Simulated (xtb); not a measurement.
CdCl2, charge +1, quartet, at a GFN2-xTB geometry of the parent state (bent here, whereas the true CdCl2 molecule is linear) (a state made from the parent by changing its charge and spin; the quartet is an excited state, as the ground state of this cation is a doublet).

Input for xtb:
```
$ xtb mol.xyz --gfn 1 --chrg 1 --uhf 3 --json

# file mol.xyz
3

Cd    -0.39671305     0.18389913    -0.31449633
Cl     1.79622522     0.09929264    -0.90545355
Cl    -0.67609427    -0.61853724     1.79344318
```

**Question.** What does this run give for the Mulliken partial charges in atom order, total energy?

**Answer.** 
Mulliken partial charges in atom order: Cd1 0.45, Cl2 0.27, Cl3 0.27
total energy: -8.6881 Eh
